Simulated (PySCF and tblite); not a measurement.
Results of a calculation; reference values are marked as such.
C₆H₈BrF, numbered as in [CH2:1]=[C:2]([CH3:3])/[C:4]([F:5])=[CH:6]\[CH2:7][Br:8].

The ensemble was built from 90 distance-geometry starts (ETKDG and KDG, MMFF94s, GFN2-xTB) and rests on GFN2-xTB geometries. Weights use CAM-B3LYP-D3(BJ)/pcSseg-1 (IEF-PCM, cyclohexane) energies plus GFN2-xTB zero-point and thermal terms (modes under about 100 cm⁻¹ blended into free rotors). Symmetry numbers and mirror images are counted. Conformers within 3 kcal/mol (GFN2-xTB free energy) were kept, 10 at most. GIAO shieldings: CAM-B3LYP/pcSseg-1 (IEF-PCM, cyclohexane). Shifts are against TMS (¹H), TMS (¹³C) at the same level; of two unlike H on one atom, a is the less shielded. Codes: tblite and PySCF.

(1) List the conformer-averaged shifts at 298.15 K.

(2) How do the conformers differ?

(3) Which signal moves most, for its nucleus, between 250 and 373.15 K through the change of populations alone?

Spin–orbit effects of the heavy atoms on shieldings are missing. At a carbon that bears Br the missing effect is some 10 ppm, beside I tens of ppm. Shifts are unscaled: against experiment ¹³C can be off by 15 ppm or more and ¹H by 0.8 ppm.

Results:

(1) ¹H: 5.89 (H6, 1H), 5.86 (H1a, 1H), 5.83 (H1b, 1H), 4.31 (H7, 2H), 2.12 (H3, 3H) ppm. ¹³C: 179.1 (C4), 147.8 (C2), 131.1 (C1), 117.9 (C6), 44.0 (C7), 22.8 (C3) ppm.

(2) Torsions listed: C3–C2–C4–F5, C4–C6–C7–Br8. Of a mirror pair one member is shown.
```tsv
conformer	shape	weight %
1	39°, -101°	77.8
2	46°, 116°	17.8
3	162°, 96°	4.4
```

```json
{"signal": "H1a", "1": "6.00", "2": "5.26", "3": "5.99", "average": "5.86"}
{"signal": "H1b", "1": "5.86", "2": "5.75", "3": "5.75", "average": "5.83"}
{"signal": "H3", "1": "2.09", "2": "2.15", "3": "2.40", "average": "2.12"}
{"signal": "H6", "1": "5.92", "2": "5.76", "3": "5.95", "average": "5.89"}
{"signal": "H7", "1": "4.29", "2": "4.41", "3": "4.36", "average": "4.31"}
{"signal": "C1", "1": "131.2", "2": "131.0", "3": "131.5", "average": "131.1"}
{"signal": "C2", "1": "147.5", "2": "149.2", "3": "147.1", "average": "147.8"}
{"signal": "C3", "1": "22.9", "2": "22.3", "3": "21.6", "average": "22.8"}
{"signal": "C4", "1": "179.4", "2": "178.6", "3": "176.2", "average": "179.1"}
{"signal": "C6", "1": "117.8", "2": "118.7", "3": "117.4", "average": "117.9"}
{"signal": "C7", "1": "44.4", "2": "42.5", "3": "41.6", "average": "44.0"}
```

(3) H1a: 5.90 ppm at 250 K, 5.88 ppm at 273.15 K, 5.86 ppm at 298.15 K, 5.85 ppm at 323.15 K, 5.82 ppm at 373.15 K.

Timing: the calculation behind this (16 atoms in its input) took 3.9 min on one thread of Arm Neoverse N1. The host was shared, so the time is rough.
